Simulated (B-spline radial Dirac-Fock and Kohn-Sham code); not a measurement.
**Binding energies of Pu⁷⁶⁺**

System: plutonium as Pu⁷⁶⁺, configuration [Ne] 3s2 3p6; nuclear rms radius 5.8948 fm (A = 244).

Method: Dirac-Fock energy differences between relaxed states, corrected for Breit and QED terms. Computed with a radial finite-basis atomic code. Correlation and solid-state effects are left out. Energies are counted from the vacuum level.

All terms are in eV, carry their sign (relaxation lowers the binding energy) and add up to the binding energy; ⟨r⟩ is the mean radius of the orbital in the initial state.

| subshell | −ε (Koopmans) | relaxation | Gaunt | retardation | self-energy | vacuum polarisation | binding energy | ⟨r⟩ (bohr) |
| --- | --- | --- | --- | --- | --- | --- | --- | --- |
| K | 129422.5 | -42.02 | -576.32 | 56.28 | -373.31 | 96.07 | 128583.3 | 0.013 |
| L1 | 29817.3 | -9.43 | -70.35 | 5.29 | -63.20 | 15.69 | 29695.3 | 0.054 |
| L2 | 29034.5 | -12.99 | -112.96 | 8.71 | -6.60 | 2.04 | 28912.7 | 0.044 |
| L3 | 24699.2 | -9.26 | -68.64 | 15.87 | -6.27 | -0.41 | 24630.5 | 0.054 |
| M1 | 11714.7 | -1.19 | -17.49 | 1.79 | -16.80 | 4.15 | 11685.2 | 0.135 |
| M2 | 11396.1 | -1.57 | -28.13 | 2.57 | -2.43 | 0.64 | 11367.1 | 0.126 |
| M3 | 10243.8 | -1.10 | -17.72 | 4.82 | -2.15 | -0.11 | 10227.5 | 0.141 |

For the deepest level, K (1s), the Breit terms make up -0.404 % of the binding energy, QED -0.216 % and orbital relaxation -0.033 %.

Going to the tabulated ground configuration of the next ion removes an electron from M3 (3p3/2), computed at 10227.5 eV. NIST lists 10230 ± 110 eV as the ionisation energy of this species (theoretical), +2.47 eV from the computed value, within the stated uncertainty.
